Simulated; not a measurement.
Gas-phase electronic energies from the program, PBE0-D4/def2-TZVP geometries. CCSD(T)/CBS is the MP2 limit (def2-TZVPP, def2-QZVPP) plus CCSD(T) − MP2 in def2-TZVPP, frozen cores. This one scheme is used for every species. Functionals use def2-TZVPP. B3LYP here is the variant with VWN-RPA as its local correlation; programs differ in this.

`[SiH3]OC1=N[SiH2]1` + H–F → `FC1=N[SiH2]1` + `O[SiH3]`  (substitution at a C–O bond)

Question: Is it downhill or uphill in electronic energy at CCSD(T)/CBS, and by how much? (Best estimate.)

Answer: the program gave: Uphill: ΔE = +8.4 kcal/mol.

Question: What do these levels give: PBE0-D4, B2PLYP, PBE, r2SCAN, B3LYP, HF/def2-TZVPP, MP2/def2-TZVPP, SCS-MP2/def2-TZVPP, CCSD/def2-TZVPP, MP2/def2-QZVPP, SCS-MP2/def2-QZVPP, HF/CBS(def2)? (An estimate is asked.)

Answer: the program gave: PBE0-D4 7.5, B2PLYP 6.3, PBE 5.3, r2SCAN 5.9, B3LYP 4.6, HF/def2-TZVPP 4.4, MP2/def2-TZVPP 9.5, SCS-MP2/def2-TZVPP 8.0, CCSD/def2-TZVPP 7.3, MP2/def2-QZVPP 9.7, SCS-MP2/def2-QZVPP 8.2, HF/CBS(def2) 4.3 kcal/mol.

Largest T1 diagnostic among the species: 0.016.

In def2-TZVPP, CCSD(T) changes the Hartree–Fock value by +3.5 kcal/mol (the triples alone add +0.6 kcal/mol) and MP2 changes it by +5.1 kcal/mol. The D4 term adds +2.5 kcal/mol with B3LYP and +1.4 kcal/mol with PBE0; it sums over pairs of atoms, weighted by their polarisabilities, and B3LYP, whose exchange is more repulsive, gets the larger term.

Wall times of runs on species here (2 to 10 atoms): CCSD(T)/def2-QZVPP single point, 0.75 s on 2 threads; MP2/def2-QZVPP single point (3 runs), 4.3 to 33 s each on 2 to 4 threads; PBE0-D4/def2-TZVP relaxation (4 runs), 0.76 to 38 s each on 2 to 4 threads; PBE0-D4/def2-TZVP vibrational analysis (3 runs), 1.2 to 50 s each on 2 threads. They ran on AMD EPYC 7R32 or Arm Neoverse V1 (where recorded). Some hosts were shared, and the program was a development build.
